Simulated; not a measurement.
Ideal-gas functions of `COB(F)F` at 600 K and 1 bar, from a frequency run at PBE0-D4/def2-TZVP.

Molar mass 79.84 g/mol, point group Cs (symmetry number 1), electronic degeneracy 1, moments of inertia 52.203, 127.296, 176.321 u Å². Harmonic wavenumbers (cm⁻¹, unscaled): 54, 160, 240, 449, 530, 681, 825, 1124, 1191, 1206, 1421, 1453, 1495, 1504, 1552, 3058, 3140, 3144.

Use S(trans) = R[1.5 ln M + 2.5 ln T − 1.1517]; rotational temperatures θ = 24.2544 K / I; S(rot) = R[ln(√π/σ · √(T³/θAθBθC)) + 1.5]; for each mode x = 1.438777 ν̃/T, S = R[x/(eˣ − 1) − ln(1 − e⁻ˣ)] and H = RT x/(eˣ − 1); 1 cm⁻¹ = 0.0119627 kJ/mol; R = 8.31446 J/(mol·K).

Question: By hand: the entropy, in J/(mol·K).

Answer: Translation 178.0. Rotation: θ = 0.4646, 0.1905, 0.1376 K, giving 115.3. Vibration, mode by mode: 25.32, 16.33, 13.02, 8.09, 6.86, 5.10, 3.88, 2.20, 1.94, 1.89, 1.25, 1.18, 1.08, 1.07, 0.97, 0.05, 0.04, 0.04, in all 90.3. Electronic 0.0. Sum 383.6 J/(mol·K).

Question: By hand: H − E and G − E in kJ/mol, counted from the electronic energy.

Answer: Zero-point energy ½ × 23227 × 0.0119627 = 138.9; thermal vibration 26.6; translation, rotation and pV give 4 RT = 20.0. H − E = 185.5 kJ/mol, and G − E = 185.5 − 600 × 383.6/1000 = -44.7 kJ/mol.

Vibration gives 24 % of the entropy, 25.3 J/(mol·K) of it from the mode under 150 cm⁻¹: soft modes count most, and the harmonic formula is weakest for them. The sum counts one conformer and one mirror image; others add a mixing term.

Wall-clock times of runs on this molecule (8 atoms): PBE0-D4/def2-TZVP relaxation, 45 s; PBE0-D4/def2-TZVP vibrational analysis, 1.9 min. They ran on 2 threads (processor not recorded). The program was a development build.
